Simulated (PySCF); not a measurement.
Constitutional and geometric isomers with formula C2H10Si2. Isolated molecules, 0 K electronic values unless said otherwise. One relaxed conformer stands for each flexible species; it need not be the lowest. Strings in code marks are SMILES.

The HOMO–LUMO gap from two functionals at the same geometries (TPSSh-D3(BJ)/def2-TZVP), both in PySCF: PBE-D3(BJ)/def2-TZVP and TPSSh-D3(BJ)/def2-TZVP. 

```
species                                    PBE-D3(BJ)/def2-TZVP (eV)  TPSSh-D3(BJ)/def2-TZVP (eV)
-----------------------------------------  -------------------------  ---------------------------
`C[SiH2][SiH2]C` (C–Si–Si–C torsion 180°)                       5.85                         6.95
`[SiH3][SiH](C)C`                                               6.22                         7.33
`[SiH3]C(C)[SiH3]`                                              6.59                         7.72
`CC[SiH2][SiH3]` (C–C–Si–Si torsion 60°)                        6.16                         7.27
`C[SiH2]C[SiH3]` (C–Si–C–Si torsion 59°)                        7.06                         8.23
`[SiH3]CC[SiH3]` (Si–C–C–Si torsion 180°)                       6.41                         7.53
```

Over these rows, drawn at random from the members with no instability flagged (it was tested for open shells, ions and some series alone), PBE minus TPSSh-D3(BJ): mean -1.12 eV, from -1.17 eV to -1.10 eV.
